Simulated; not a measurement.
Values are calculated unless marked as measured or tabulated.
Ionisation ladder of mercury, from Hg XXIII to Hg XLIV. Each ion is in the ground configuration listed by NIST, and IE = E(next ion) - E(this ion). Code: a radial shooting solver on a logarithmic mesh with Libxc functionals. Model: Dirac Kohn-Sham, exchange-only PBE, spin-unpolarised, spherical densities, finite nucleus; open shells fill j = l - 1/2 first; Fermi nuclear charge, rms radius 5.4648 fm.

Hg XXIII: configuration [Kr] 4d10 4f12; E (hartree) -19455.5281; IE, Delta-SCF (eV) 662.61; -e(HOMO) (eV) 638.98; HOMO 4f7/2; <r> HOMO (bohr) 0.442; IE, NIST (eV) 650; kind theory; error (eV) +12.6
Hg XXIV: configuration [Kr] 4d10 4f11; E (hartree) -19431.1775; IE, Delta-SCF (eV) 710.69; -e(HOMO) (eV) 686.45; HOMO 4f7/2; <r> HOMO (bohr) 0.435; IE, NIST (eV) 710; kind theory; error (eV) +0.7
Hg XXV: configuration [Kr] 4d10 4f10; E (hartree) -19405.0600; IE, Delta-SCF (eV) 759.97; -e(HOMO) (eV) 735.13; HOMO 4f7/2; <r> HOMO (bohr) 0.429; IE, NIST (eV) 760; kind theory; error (eV) 0.0
Hg XXVI: configuration [Kr] 4d10 4f9; E (hartree) -19377.1318; IE, Delta-SCF (eV) 810.41; -e(HOMO) (eV) 784.99; HOMO 4f7/2; <r> HOMO (bohr) 0.422; IE, NIST (eV) 820; kind theory; error (eV) -9.6
Hg XXVII: configuration [Kr] 4d10 4f8; E (hartree) -19347.3497; IE, Delta-SCF (eV) 862.01; -e(HOMO) (eV) 836.02; HOMO 4f7/2; <r> HOMO (bohr) 0.416; IE, NIST (eV) 880; kind theory; error (eV) -18.0
Hg XXVIII: configuration [Kr] 4d10 4f7; E (hartree) -19315.6713; IE, Delta-SCF (eV) 914.75; -e(HOMO) (eV) 888.19; HOMO 4f7/2; <r> HOMO (bohr) 0.410; IE, NIST (eV) 930; kind theory; error (eV) -15.2
Hg XXIX: configuration [Kr] 4d10 4f6; E (hartree) -19282.0548; IE, Delta-SCF (eV) 974.73; -e(HOMO) (eV) 947.43; HOMO 4f5/2; <r> HOMO (bohr) 0.401; IE, NIST (eV) 990; kind theory; error (eV) -15.3
Hg XXX: configuration [Kr] 4d10 4f5; E (hartree) -19246.2340; IE, Delta-SCF (eV) 1030.1; -e(HOMO) (eV) 1002.2; HOMO 4f5/2; <r> HOMO (bohr) 0.395; IE, NIST (eV) 1050; kind theory; error (eV) -19.9
Hg XXXI: configuration [Kr] 4d10 4f4; E (hartree) -19208.3793; IE, Delta-SCF (eV) 1086.5; -e(HOMO) (eV) 1058.1; HOMO 4f5/2; <r> HOMO (bohr) 0.390; IE, NIST (eV) 1110; kind theory; error (eV) -23.5
Hg XXXII: configuration [Kr] 4d10 4f3; E (hartree) -19168.4502; IE, Delta-SCF (eV) 1144.1; -e(HOMO) (eV) 1115.1; HOMO 4f5/2; <r> HOMO (bohr) 0.385; IE, NIST (eV) 1160; kind theory; error (eV) -15.9
Hg XXXIII: configuration [Kr] 4d10 4f2; E (hartree) -19126.4069; IE, Delta-SCF (eV) 1202.7; -e(HOMO) (eV) 1173.2; HOMO 4f5/2; <r> HOMO (bohr) 0.380; IE, NIST (eV) 1220; kind theory; error (eV) -17.3
Hg XXXIV: configuration [Kr] 4d10 4f1; E (hartree) -19082.2099; IE, Delta-SCF (eV) 1262.3; -e(HOMO) (eV) 1232.3; HOMO 4f5/2; <r> HOMO (bohr) 0.376; IE, NIST (eV) 1280; kind theory; error (eV) -17.7
Hg XXXV: configuration [Kr] 4d10; E (hartree) -19035.8204; IE, Delta-SCF (eV) 1548.1; -e(HOMO) (eV) 1519.8; HOMO 4d5/2; <r> HOMO (bohr) 0.398; IE, NIST (eV) 1549; kind theory; error (eV) -0.9
Hg XXXVI: configuration [Kr] 4d9; E (hartree) -18978.9285; IE, Delta-SCF (eV) 1605.2; -e(HOMO) (eV) 1576.6; HOMO 4d5/2; <r> HOMO (bohr) 0.395; IE, NIST (eV) 1603; kind theory; error (eV) +2.2
Hg XXXVII: configuration [Kr] 4d8; E (hartree) -18919.9380; IE, Delta-SCF (eV) 1662.9; -e(HOMO) (eV) 1634.0; HOMO 4d5/2; <r> HOMO (bohr) 0.392; IE, NIST (eV) 1661; kind theory; error (eV) +1.9
Hg XXXVIII: configuration [Kr] 4d7; E (hartree) -18858.8268; IE, Delta-SCF (eV) 1721.2; -e(HOMO) (eV) 1692.0; HOMO 4d5/2; <r> HOMO (bohr) 0.389; IE, NIST (eV) 1723; kind theory; error (eV) -1.8
Hg XXXIX: configuration [Kr] 4d6; E (hartree) -18795.5736; IE, Delta-SCF (eV) 1780.1; -e(HOMO) (eV) 1750.5; HOMO 4d5/2; <r> HOMO (bohr) 0.387; IE, NIST (eV) 1780; kind theory; error (eV) +0.1
Hg XL: configuration [Kr] 4d5; E (hartree) -18730.1571; IE, Delta-SCF (eV) 1839.5; -e(HOMO) (eV) 1809.7; HOMO 4d5/2; <r> HOMO (bohr) 0.384; IE, NIST (eV) 1839; kind theory; error (eV) +0.5
Hg XLI: configuration [Kr] 4d4; E (hartree) -18662.5563; IE, Delta-SCF (eV) 1928.8; -e(HOMO) (eV) 1898.2; HOMO 4d3/2; <r> HOMO (bohr) 0.375; IE, NIST (eV) 1928; kind theory; error (eV) +0.8
Hg XLII: configuration [Kr] 4d3; E (hartree) -18591.6737; IE, Delta-SCF (eV) 1990.4; -e(HOMO) (eV) 1959.5; HOMO 4d3/2; <r> HOMO (bohr) 0.372; IE, NIST (eV) 1989; kind theory; error (eV) +1.4
Hg XLIII: configuration [Kr] 4d2; E (hartree) -18518.5293; IE, Delta-SCF (eV) 2052.5; -e(HOMO) (eV) 2021.3; HOMO 4d3/2; <r> HOMO (bohr) 0.369; IE, NIST (eV) 2052; kind theory; error (eV) +0.5
Hg XLIV: configuration [Kr] 4d1; E (hartree) -18443.1030; IE, Delta-SCF (eV) 2115.1; -e(HOMO) (eV) 2083.7; HOMO 4d3/2; <r> HOMO (bohr) 0.367; IE, NIST (eV) 2113; kind theory; error (eV) +2.1

Reference values: NIST Atomic Spectra Database (exp. = measured, semi-emp. = semi-empirical, theory = theoretical value adopted there). The ionisation energy per charge of the ion left behind rises most, in proportion, at Hg XXXV ([Kr] 4d10), from 37.127 to 44.232 eV. Spin polarisation and multiplet splitting are left out, so open shells lie too high by an amount that depends on their filling.

Beside tabulated values, note that spin-unpolarised runs miss the spin-polarisation part of the exchange energy of open shells.

Cost: 23 timed runs behind this needed 0.08 to 0.11 s of wall time each (median 0.1 s), on one thread (processor not recorded).
